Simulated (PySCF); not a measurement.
All values below come from PBE-D3(BJ)/def2-TZVP // PBE0-D3(BJ)/def2-SVP in PySCF. All species are isolated molecules in the gas phase. One relaxed conformer stands for a flexible species; it need not be the lowest. 

Reference species: [Ga(H)3(H2S)] (neutral, multiplicity 1).

* **S1 oscillator strength**: 0.000
* **HOMO–LUMO gap**: 5.15 eV

Changed species: [Ga(H)3(CH3CN)] (adduct with CH3CN; the reference has adduct with H2S).

Question: Predict the effect on the S1 oscillator strength and HOMO–LUMO gap.

Answer: the S1 oscillator strength hardly moves; the HOMO–LUMO gap decreases by 0.63 eV, to 4.52 eV.
